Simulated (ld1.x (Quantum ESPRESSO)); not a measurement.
Transferability test, TM potential for tungsten (W)

```json
{"Element": "tungsten", "Generator": "ld1.x (Quantum ESPRESSO) 7.5", "Type": "norm-conserving Troullier–Martins (Kleinman–Bylander form)", "Functional": "revPBE", "Relativity": "scalar-relativistic", "Frozen core": "[Xe] 4f14", "Valence charge": "6", "Reference configuration": "5d4 6s2 6p0", "Partial waves": "6p (bound, empty): rc 3.50 bohr; 5d (bound): rc 1.60 bohr; 6s (bound): rc 2.40 bohr", "Local potential": "the s channel", "Core correction": "Bessel-smoothed model core inside 1.40 bohr"}
```

Energies are relative to the spin-unpolarised reference configuration 5d4 6s2 6p0; without spin polarisation the order of configurations can differ from experiment.

```json
{"valence configuration": "5d4 6s1 6p0", "charge": "+1", "ΔE all-electron (eV)": "8.805", "error AE − PS (meV)": "-13"}
{"valence configuration": "5d4 6s0 6p0", "charge": "+2", "ΔE all-electron (eV)": "24.347", "error AE − PS (meV)": "-62"}
{"valence configuration": "5d3 6s0 6p0", "charge": "+3", "ΔE all-electron (eV)": "49.626", "error AE − PS (meV)": "-207"}
{"valence configuration": "5d4 6s0 6p2", "charge": "0", "ΔE all-electron (eV)": "9.223", "error AE − PS (meV)": "-22"}
{"valence configuration": "5d2 6s0 6p0", "charge": "+4", "ΔE all-electron (eV)": "86.732", "error AE − PS (meV)": "-766"}
{"valence configuration": "5d4 6s1.5 6p0", "charge": "+0.5", "ΔE all-electron (eV)": "3.599", "error AE − PS (meV)": "-3.4"}
{"valence configuration": "5d5 6s1 6p0", "charge": "0", "ΔE all-electron (eV)": "1.527", "error AE − PS (meV)": "-64"}
```

Levels in the configuration 5d2 6s0 6p0:

```tsv
level	all-electron (eV)	pseudo (eV)
5d	-43.400	-44.205
```

The calculation behind this took 1.4 s of wall time on one thread (processor not recorded).
